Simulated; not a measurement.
Two isomers of CH10BNSi2: A = `BN([SiH3])[SiH2]C`, B = `CN([SiH3])B[SiH3]`.

Computed with an electronic-structure code on PBE0-D4/def2-TZVP structures; ΔE is electronic, products minus reactants. CCSD(T)/CBS is the MP2 limit (def2-TZVPP, def2-QZVPP) plus CCSD(T) − MP2 in def2-TZVPP, frozen cores. DFT in def2-TZVPP. B3LYP here is the variant with VWN-RPA as its local correlation; programs differ in this. Each species was taken in one conformer, which may not be the lowest.

Task: Which is lower in electronic energy at CCSD(T)/CBS, and by how much? (Estimate.)

Result: Computed: A, by 34.3 kcal/mol.

Task: Give E(B) − E(A) in kcal/mol with r2SCAN-D4, PBE0-D4, MP2/def2-TZVPP, B3LYP-D4, B2PLYP, ωB97M-V, HF/def2-TZVPP. (An estimate is asked.)

Result: the program gave: r2SCAN-D4 33.3, PBE0-D4 31.2, MP2/def2-TZVPP 36.2, B3LYP-D4 33.0, B2PLYP 34.2, ωB97M-V 34.8, HF/def2-TZVPP 37.5. None reverses the order clearly.

Largest T1 diagnostic: 0.013.

From PBE to PBE0 (25 % exact exchange), in def2-TZVPP and without D4, E(B) − E(A) moves by +2.2 kcal/mol. In def2-TZVPP, CCSD(T) changes the Hartree–Fock value by −4.1 kcal/mol (the triples alone add −0.7 kcal/mol) and MP2 changes it by −1.3 kcal/mol.

Wall times of runs on species here: CCSD(T)/def2-TZVPP single point (2 runs), 5.5 s to 3.8 min each. They ran on 2 to 4 threads of AMD EPYC 7R13 or AMD EPYC 9R45, plus one NVIDIA H100 GPU for one of the runs. Shared hosts and GPUs; development build.
